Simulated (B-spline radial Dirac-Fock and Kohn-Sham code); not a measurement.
## Scattering functions of Fm⁷¹⁺

System: the Fm⁷¹⁺ ion, configuration [Ar] 3d10 4s1.

Level of theory: relativistic Hartree-Fock (Dirac-Fock) wave functions, averaged over the configuration; a radial atomic solver. f₀ is the Fourier transform of the spherical electron density, S the Waller-Hartree incoherent function, and s = sin θ/λ. The electron scattering factor follows from the Mott-Bethe formula f_e = 0.023934 Å⁻¹·(Z − f₀)/s².

```
s (Å⁻¹)      f₀       S   f_e (Å)
      0  29.000   0.000         –
   0.04  28.995   0.005  1062.145
   0.05  28.992   0.008   679.800
   0.07  28.985   0.015   346.873
   0.09  28.975   0.025   209.866
   0.11  28.963   0.038   140.513
   0.14  28.940   0.061    86.774
   0.18  28.900   0.101    52.522
   0.22  28.851   0.151    35.183
   0.28  28.759   0.243    21.748
   0.36  28.604   0.397    13.185
   0.46  28.358   0.638     8.103
   0.58  27.990   0.991     5.123
   0.73  27.427   1.513     3.259
   0.93  26.517   2.319     2.033
   1.17  25.228   3.394     1.307
   1.49  23.275   4.918     0.827
   1.88  20.717   6.813     0.537
   2.39  17.402   9.230     0.346
   3.02  13.764  11.941     0.226
   3.83  10.184  14.833     0.147
   4.85   7.378  17.710     0.094
   6.15   5.636  20.473     0.060
```

f₀ starts at the number of electrons, 29, and has fallen to half at s ≈ 2.89 Å⁻¹. The sum of ⟨r²⟩ over the electrons is 0.4195 bohr². For an ion f_e diverges as s goes to zero, because of the net charge.

Values without a named source are computed, but for edge energies of neutral atoms, which are taken from tables.
